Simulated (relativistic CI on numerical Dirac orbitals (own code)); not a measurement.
Method of calculation: Dirac-Coulomb-Breit CI, separate exchange-only KLI orbitals for each configuration, model QED (radiative potential, 1s self-energy scaled to tabulated hydrogen-like ionisation energies up to Z = 110 and extrapolated), unscaled Slater integrals (own radial code, finite nucleus).

The strongest absorption lines from the ground level of an ion, among the configurations computed and to levels below about 9150 eV (vacuum wavelength in nm, gf): 0.17487 (3.6), 0.21904 (0.8), 0.21916 (0.7), 0.21946 (0.58), 0.36058 (2.1), 0.36120 (0.52), 1.1809 (1.2), 1.1892 (0.75).

Which ion is it?
A. Cm⁷⁷⁺
B. Rf⁸⁵⁺
C. Cn⁹³⁺
D. Cn⁹¹⁺

C. Cn⁹³⁺ has 19 electrons and the ground level 3s²3p⁶3d ²D3/2; the strongest line goes to 3s²3p⁶4f ²F°5/2. The pattern of lines fixes the number of electrons, and along that sequence the line energies rise steadily with the charge (about as its square where n changes within one kind of shell, about linearly where n is kept but much faster in heavy ions where fine structure, which grows about as Z⁴, sets the gap, and irregularly where shells cross), which fixes Z. Configurations outside the model, such as inner-shell arrays, can give stronger lines. At this charge energies of transitions that change n are usually good to better than 1 %, and those within a shell (Δn = 0) to a few per cent.

LS names give the leading component of a level, which can be under half, so a name can repeat, a term be missing and a line seem to break the LS rules.

Timing: the run behind this took 0.4 s of wall time on one thread of Intel Xeon 6975P-C (Granite Rapids). The host was shared, so the time is rough.
